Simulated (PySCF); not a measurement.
Isomers of C5H5F3O. Computed with PBE0-D3(BJ)/def2-SVP geometry optimisation, gas phase in PySCF. One conformer each; no zero-point energy, no entropy. No frequencies were run at this level. Point groups hold within 0.08 Å.

**Question.** Rank from lowest to highest electronic energy at this level (kcal/mol).
A. `[CH2:1]=[CH:2][O:3]/[CH:4]=[C:5](\[F:6])[CH:7]([F:8])[F:9]` with C1–C2–O3–C4 180°, C2–O3–C4–C5 180°, C4–C5–C7–F8 110°
B. `[O:1]=[C:2]1[CH2:3][CH:4]([C:5]([F:6])([F:7])[F:8])[CH2:9]1` with O1–C2–C3–C4 165°, C2–C3–C4–C5 131°, C3–C4–C9–C2 -11°, O1–C2–C9–C4 -165°
C. `[CH2:1]=[CH:2][O:3][C:4](=[CH2:5])[C:6]([F:7])([F:8])[F:9]` with C1–C2–O3–C4 -151°, C2–O3–C4–C5 20°

**Answer.** B (0.0), C (30.0), A (47.6).

As drawn, the lowest has a four-membered ring and a C=O bond, which the highest lacks; the highest has a C=C bond outside aromatic rings, which the lowest lacks.

| SMILES | E (Eh) | E rel (kcal/mol) | dipole (D) | point group | A, B, C (MHz) |
| --- | --- | --- | --- | --- | --- |
| O=C1CC(C(F)(F)F)C1 | -567.28491 | 0.0 | 1.25 | Cs | 3716, 1002, 936.9 |
| C=COC(=C)C(F)(F)F | -567.23717 | 30.0 | 2.66 | C1 | 3213, 1018, 905.4 |
| C=CO/C=C(\F)C(F)F | -567.20913 | 47.6 | 2.11 | C1 | 3675, 741.7, 651.4 |

Time and hardware: 3 timed runs behind this (PBE0-D3(BJ)/def2-SVP geometry optimisation; inputs of 14 atoms) needed 2.7 to 7.8 min of wall time each, on one thread of Arm Neoverse V2 or Intel Xeon at 2.7 GHz (where recorded). Some hosts were shared with other jobs, which can slow a run.
